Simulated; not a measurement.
The gradient vanishes at this geometry of [SbF2]+.

```xyz
3

Sb     0.0000     0.0000     0.0000
F      0.0000     0.0000     1.9424
F      0.0000     0.0000    -1.9424
```
Charge +1, spin multiplicity 1.

Task: A frequency calculation with PBE-D3(BJ)/def2-TZVP with def2 ECPs, restricted follows. What does it show?

Result: Saddle of order 2, 215i, 215i cm⁻¹. Vibrational wavenumbers (cm⁻¹): 215i, 215i, 587, 592. The lowest imaginary mode moves mainly F2, F3. Stepping along it and relaxing lowers the energy by 39.2 kcal/mol: the bonds are kept, in a shape that is bent, 97° (that point against this one: F–Sb 1.87 against 1.94 Å; sorted bond angles differing by up to 83°), and the point group is then C2v (minimum). The finite-difference Hessian keeps the D3 coordination weights fixed.
